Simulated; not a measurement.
Calculated with an electronic-structure code (gas phase, PBE0-D4/def2-TZVP geometries, no zero-point term in ΔE). CCSD(T)/CBS is the MP2 limit (def2-TZVPP, def2-QZVPP) plus CCSD(T) − MP2 in def2-TZVPP, frozen cores. This one scheme is used for every species. Functionals use def2-TZVPP. Elements past krypton have def2 core potentials. For Se, Zr outer-core shells are correlated without core-valence functions, which leaves a few kJ/mol of doubt a bond. Scalar relativity is left out up to krypton. One conformer a species, not always the lowest.

Reaction (ligand exchange at a Zr–Se bond): `C[Se][Zr]([OH])([OH])[OH]` + HCl → `[OH][Zr]([OH])([OH])[Cl]` + `C[SeH]`

```tsv
level	ΔE (kJ/mol)
PBE-D4	-68.2
B2PLYP	-76.4
r2SCAN0	-77.7
HF/def2-SVP	-103.2
```

**Question.** What does CCSD(T)/CBS give? (An estimate is asked.)

**Answer.** The calculation gave: -69.4 kJ/mol. The listed levels differ from it by 1.2, -7.0, -8.3, -33.8 kJ/mol.

Largest T1 diagnostic among the species: 0.016.

From BLYP to BHLYP (50 % exact exchange), in def2-TZVPP and without D4, ΔE moves by −5.5 kJ/mol. At CCSD(T), def2-SVP lies −9.2 kJ/mol from the extrapolated value and def2-TZVPP +0.9 kJ/mol. Leaving LDA and LC-ωPBE aside and taking each functional with its dispersion term where it has one, the values, not all of them listed here, spread over 14.8 kJ/mol, from B97M-V to PBE-D4. LDA lies +3.4 kJ/mol from PBE without D4.

CCSD(T)/CBS has its own doubt, a few kJ/mol and more with outer-core shells, so smaller differences from it don't rank the levels.

Wall-clock times of runs on species here (2 to 12 atoms): CCSD(T)/def2-QZVPP single point, 0.95 s on 2 threads; PBE0-D4/def2-TZVP vibrational analysis (4 runs), 1.5 s to 3.1 min each on 2 to 4 threads, plus one NVIDIA H100 GPU for one of the runs. They ran on AMD EPYC 7R13 or Arm Neoverse N1 (where recorded). Some hosts and some GPUs were shared, so the times are rough. The program was a development build.
